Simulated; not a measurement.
Charge is removed step by step from the 6p down level of the actinium ion Ac+, starting from [Hg] 6p(up 3, down 3) 7s2. All-electron calculation, scalar-relativistic Kohn-Sham, BLYP, spin-polarised, spherical densities, point nucleus. Program: a radial shooting solver on a logarithmic mesh with Libxc functionals.

removed (e),E - E(0) (eV),eigenvalue (eV),E minus straight line (eV)
0,0.000,-26.778,0.000
0.1,2.722,-27.705,-0.428
0.2,5.537,-28.640,-0.762
0.3,8.446,-29.583,-1.003
0.4,11.450,-30.534,-1.149
0.5,14.549,-31.491,-1.200
0.6,17.744,-32.455,-1.154
0.7,21.036,-33.426,-1.013
0.8,24.425,-34.403,-0.773
0.9,27.912,-35.387,-0.436
1,31.497,-36.376,0.000

Removing the whole electron costs 31.497 eV by Delta-SCF, against 26.778 eV from minus the eigenvalue at the starting occupation. Slater's transition state (half an electron removed) gives 31.491 eV. Integrating minus the eigenvalue over the occupation (Janak's theorem) gives 31.520 eV. In this scalar-relativistic scheme the density is built from large components alone, so the theorem holds only approximately. The mean slope of the eigenvalue, de/dn, is 9.60 eV per electron.

Time and hardware: 11 timed runs behind this took 0.45 to 0.47 s of wall time each (median 0.45 s), on one thread (processor not recorded).
